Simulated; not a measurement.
Frontier orbitals of C₂H₈Si₂, SMILES `C1C[SiH2][SiH2]1`.

Total charge 0; spin multiplicity 1. The geometry is a stationary point of PBE0-D4/def2-TZVP. Basis def2-TZVPP, the Gaussian-basis code of the program.

```json
{"functional": "LDA (SPW92)", "HOMO (eV)": "-6.46", "LUMO (eV)": "-0.96", "gap (eV)": "5.50"}
{"functional": "PBE", "HOMO (eV)": "-6.37", "LUMO (eV)": "-0.75", "gap (eV)": "5.62"}
{"functional": "PBE0", "HOMO (eV)": "-7.44", "LUMO (eV)": "0.07", "gap (eV)": "7.51"}
{"functional": "r2SCANh", "HOMO (eV)": "-6.99", "LUMO (eV)": "-0.11", "gap (eV)": "6.88"}
{"functional": "ωB97X-V", "HOMO (eV)": "-9.69", "LUMO (eV)": "2.00", "gap (eV)": "11.69"}
{"functional": "ωB97M-V", "HOMO (eV)": "-9.47", "LUMO (eV)": "1.65", "gap (eV)": "11.12"}
```

From PBE to PBE0 the HOMO moves by −1.07 eV and the LUMO by +0.81 eV, and with ωB97M-V by −3.10 and +2.39 eV, so the gap grows from 5.62 to 11.11 eV with exact exchange. A positive LUMO is unbound and depends on the basis.

Wall-clock times of runs on this molecule (12 atoms): PBE0-D4/def2-TZVPP single point, 3 s; PBE0-D4/def2-TZVP vibrational analysis, 2.7 min. They ran on 4 threads of AMD EPYC 7R13. The hosts were shared with other jobs. The program was a development build.
